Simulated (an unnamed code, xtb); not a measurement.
One start, two levels: C3H11Si2, drawn as CC[SiH][SiH2]C.

```xyz
16

C     -0.4607    -1.0764     0.7202
Si     1.1255    -0.1565     0.3389
Si     0.8342     1.0726    -1.5014
C     -0.5858     2.2540    -1.2355
C     -0.3032    -1.9362     1.9668
H     -0.7206    -1.7198    -0.1466
H     -1.2755    -0.3385     0.8769
H      2.2120    -1.1213     0.1144
H      0.5270     0.1877    -2.6345
H      2.0606     1.8322    -1.7851
H     -0.3606     2.9144    -0.3731
H     -0.7289     2.8702    -2.1466
H     -1.5114     1.6784    -1.0290
H     -0.0560    -1.3023     2.8451
H      0.4991    -2.6901     1.8178
H     -1.2557    -2.4688     2.1716
```
Charge 0, spin multiplicity 2.

With GFN2-xTB as run in xtb the first stationary point (minimum) lies 5.96 kcal/mol below the start; the intended bonds are there; point group C1.

**Question.** What does PBE-D3(BJ)/def2-TZVP, unrestricted in the unnamed code give from the same start?

**Answer.** The same connectivity: the first stationary point (minimum) lies 4.65 kcal/mol below the start; the intended bonds are there; point group C1.
Bond lengths (Å): C1–Si2 1.902, C1–C5 1.534, C1–H6 1.105, C1–H7 1.102, Si2–Si3 2.338, Si2–H8 1.505, Si3–C4 1.890, Si3–H9 1.505, Si3–H10 1.499, C4–H11 1.099, C4–H12 1.099, C4–H13 1.099, C5–H14 1.100, C5–H15 1.100 (the first ones only); angles (°): Si2–C1–C5 114.1, Si2–C1–H6 107.2, Si2–C1–H7 108.2, C5–C1–H6 110.3, C5–C1–H7 110.7, H6–C1–H7 106.0, C1–Si2–Si3 115.3, C1–Si2–H8 109.8, Si3–Si2–H8 113.3, Si2–Si3–C4 110.7, Si2–Si3–H9 111.5, Si2–Si3–H10 108.3, C4–Si3–H9 108.9, C4–Si3–H10 110.3 (the first ones only). GFN2-xTB: This xTB method has no spin polarisation; the multiplicity only sets the occupations.
PBE-D3(BJ): Another start of this set ends 7.29 kcal/mol lower at this level (C[SiH]C[SiH2]C; C1).
PBE-D3(BJ): <S²> = 0.75. Bonds are judged by distance (1.2 times the sum of covalent radii, 1.32 for bridging hydrogen, 1.5 where pieces are held stiffly; atoms across a flat four-ring of two O, N, S or halogen bridges, and doubly bridged s-block atoms, are not joined).
